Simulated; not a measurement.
Species: CH3OS, charge 0, doublet. CH3OS (SMILES C[S]=O, doublet).
B3LYP-D3(BJ)/def2-TZVP minimum from the program:
```
C
H 1 1.0899
H 1 1.0899 2 110.00
H 1 1.0910 2 110.21 3 -121.71
S 1 1.8115 2 109.27 3 119.96
O 5 1.5012 1 106.32 2 -60.20
```
Charge 0, spin multiplicity 2.

Total energies in cc-pV(D+d)Z, 19 correlated electrons, 7 frozen orbitals. Open shells are spin-unrestricted; no spin-orbit coupling. Correlated methods leave the cores frozen. No relativity. The UHF reference of CH3OS (C[S]=O, doublet) is spin-contaminated (<S^2> 0.02 over the pure value).

| method | program | energy (Eh) | minus CCSDT(Q) (mEh) |
|---|---|---|---|
| HF | unnamed code | -511.96866 | 498.32 |
| MP2 | unnamed code | -512.41280 | 54.17 |
| CCSD | unnamed code | -512.44971 | 17.26 |
| CCSD(T) | unnamed code | -512.46432 | 2.65 |
| CCSDT(Q) | unnamed code | -512.46697 | 0.00 |

Rough core times of the program's runs on a shared machine: CCSD(T) under 20 s, CCSDT(Q) 10 min.
